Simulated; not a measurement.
A set of 12 reactions (ligand exchange), with CCSD(T)/CBS values in kJ/mol:

| reaction | ΔE |
| --- | --- |
| `[GaH2][GeH3]` + `O=CO` → `O=C[O][GeH3]` + `[GaH3]` | 7.7 |
| `N#[C][GaH2]` + HBr → `[GaH2][Br]` + `C#N` | -87.9 |
| `N[Si]N([SiH3])[SiH3]` + NH₃ → `N[Si]N` + `[SiH3]N[SiH3]` | 6.3 |
| `[SH][Ge][Br]` + H–F → `[F][Ge][Br]` + H₂S | -10.5 |
| `NC[SiH]([SiH3])S` + `CS[Si]O` → `CS[Si]O[SiH3]` + `NC[SiH2]S` | -86.2 |
| `NB(F)[TeH]` + CH₃OH → `COB(N)F` + H₂Te | -80.4 |
| `C#C[SiH2][SiH2]C` + H–F → `C#C[SiH2]F` + `C[SiH3]` | -130.0 |
| `OB(F)O[SiH3]` + `[OH][GeH2][SiH3]` → `[SiH3][O][GeH2][SiH3]` + `OB(O)F` | -15.6 |
| `C#C[SiH2]CO` + HBr → `OC[SiH2]Br` + `C#C` | -60.4 |
| `[OH][Sn]([F])([F])[SiH3]` + HCl → `[F][Sn]([F])([SiH3])[Cl]` + H₂O | -60.4 |
| `O[SiH2][GeH2][OH]` + H₂S → `O[SiH2][GeH2][SH]` + H₂O | -33.1 |
| `N[Si]N([SiH3])[SiH3]` + H–F → `F[Si]N([SiH3])[SiH3]` + NH₃ | -78.0 |

Isolated molecules relaxed with PBE0-D4/def2-TZVP; ΔE leaves out vibrations. CCSD(T)/CBS is the MP2 limit (def2-TZVPP, def2-QZVPP) plus CCSD(T) − MP2 in def2-TZVPP, frozen cores. This one scheme is used for every species. DFT in def2-TZVPP. B3LYP here is the variant with VWN-RPA as its local correlation; programs differ in this. def2 core potentials past Kr. For Br, Ga, Ge, Sn, Te outer-core shells are correlated without core-valence functions, which leaves a few kJ/mol of doubt a bond. Scalar relativity is left out up to krypton. Each species was taken in one conformer, which may not be the lowest.

(1) Give the mean, mean absolute and largest difference (level minus CCSD(T)/CBS, kJ/mol) for: r2SCAN-D4, PBE0-D4, B3LYP-D4, ωB97X-V, ωB97M-V, B2PLYP, PBE, PBE0, HF/def2-TZVPP, MP2/def2-TZVPP, SCS-MP2/def2-TZVPP, CCSD(T)/def2-TZVPP, MP2/CBS(def2), CCSD/CBS(def2). (An estimate is asked.)

The largest T1 diagnostic in the set is 0.016, for `O=CO` (customary mark 0.02).

CCSD(T)/CBS is a level of theory with its own doubt, and the functionals carry their triple-zeta basis error, so these figures describe this set and don't rank the functionals.

Answers

(1) Computed: 
```json
{"level": "r2SCAN-D4", "mean": "-0.5", "mean absolute": "3.2", "largest": "7.2"}
{"level": "PBE0-D4", "mean": "3.6", "mean absolute": "5.7", "largest": "18.8"}
{"level": "B3LYP-D4", "mean": "-1.6", "mean absolute": "3.1", "largest": "-8.0"}
{"level": "ωB97X-V", "mean": "-2.6", "mean absolute": "5.2", "largest": "-17.4"}
{"level": "ωB97M-V", "mean": "-3.1", "mean absolute": "4.1", "largest": "-12.9"}
{"level": "B2PLYP", "mean": "-3.7", "mean absolute": "6.5", "largest": "-13.1"}
{"level": "PBE", "mean": "4.3", "mean absolute": "7.2", "largest": "24.8"}
{"level": "PBE0", "mean": "1.9", "mean absolute": "5.0", "largest": "17.1"}
{"level": "HF/def2-TZVPP", "mean": "-14.6", "mean absolute": "17.1", "largest": "-37.4"}
{"level": "MP2/def2-TZVPP", "mean": "0.0", "mean absolute": "3.3", "largest": "-7.4"}
{"level": "SCS-MP2/def2-TZVPP", "mean": "-2.7", "mean absolute": "6.4", "largest": "-13.6"}
{"level": "CCSD(T)/def2-TZVPP", "mean": "0.4", "mean absolute": "3.4", "largest": "6.2"}
{"level": "MP2/CBS(def2)", "mean": "-0.5", "mean absolute": "3.4", "largest": "7.3"}
{"level": "CCSD/CBS(def2)", "mean": "-2.1", "mean absolute": "2.5", "largest": "-5.2"}
```

Wall-clock times of runs on species here (2 to 14 atoms): PBE0-D4/def2-TZVPP single point (41 runs), 0.15 to 6 s each on 2 to 4 threads, plus one NVIDIA H100 GPU for one of the runs; r2SCAN-D4/def2-TZVPP single point (41 runs), 0.45 to 11 s each on 2 to 4 threads, plus one NVIDIA H100 GPU for one of the runs; wB97X-V/def2-TZVPP single point (41 runs), 0.4 to 18 s each on 2 to 4 threads, plus one NVIDIA H100 GPU for one of the runs; CCSD(T)/def2-QZVPP single point (17 runs), 0.75 s to 8 min each on 2 to 4 threads, plus one NVIDIA H100 GPU for 4 of the runs; PBE0-D4/def2-TZVP relaxation (41 runs), 0.6 to 63 s each on 2 to 4 threads, plus one NVIDIA H100 GPU for 2 of the runs; PBE0-D4/def2-TZVP vibrational analysis (34 runs), 0.8 s to 4.4 min each on 2 to 4 threads. They ran on various AMD EPYC, Arm Neoverse and Intel Xeon processors (where recorded). Some hosts and some GPUs were shared, and the program was a development build.
